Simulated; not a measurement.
No64+, 38 electrons, occupied as [Kr] 4d2. Calculated with a radial shooting solver on a logarithmic mesh with Libxc functionals: scalar-relativistic Kohn-Sham, SCAN, spin-polarised, spherical densities, finite nucleus; open shells are filled with parallel spins first (spin-orbit coupling, left out, can overturn this in heavy ions); meta-GGA in the generalised Kohn-Sham scheme; Fermi nuclear charge, rms radius 5.9 fm (estimated from 0.836 A^(1/3) + 0.57 fm).

Normalised radial functions P(r) = r R(r), r in bohr:

```
   r/bohr * 3d down, o 4p up, + 4p down (the largest magnitude, 2.96, reaches the edge; | marks zero, & curves that meet)
0.0004929                             &
0.0006267                             &
0.0007903                             &
 0.001005                             &
 0.001267                             &
 0.001611                             &
 0.002031                             *&
 0.002582                             *&
 0.003256                             *&
  0.00414                             * &
 0.005263                             * &
 0.006637                             *  &
 0.008437                             *   &
  0.01064                             |*   &
  0.01353                             |*     &
  0.01706                             | *     &
  0.02169                             |   *    &
  0.02735                             |     *   &
  0.03477                             |       &*
   0.0442                             |   &         *
  0.05574                           & |                  *
  0.07085                    &        |                       *
  0.08936                &            |                          *
   0.1136                 &           |                          *
   0.1433                          &  |                     *
   0.1821                             |         &    *
   0.2297                             |       *          &
    0.292                             |  *                &
   0.3712                             |*           &
   0.4681                             *    &
    0.595                             *&
   0.7504                             &
```

3d down: eigenvalue -8586.3 eV, 0 radial nodes, <r> = 0.119 bohr, 90 % of the charge inside 0.183 bohr. 4p up: eigenvalue -4789.6 eV, 2 radial nodes at r = 0.0523, 0.152 bohr, <r> = 0.266 bohr, 90 % of the charge inside 0.379 bohr. 4p down: eigenvalue -4776.6 eV, 2 radial nodes at r = 0.0523, 0.152 bohr, <r> = 0.266 bohr, 90 % of the charge inside 0.379 bohr.

The calculation behind this took 0.19 s of wall time on one thread (processor not recorded).
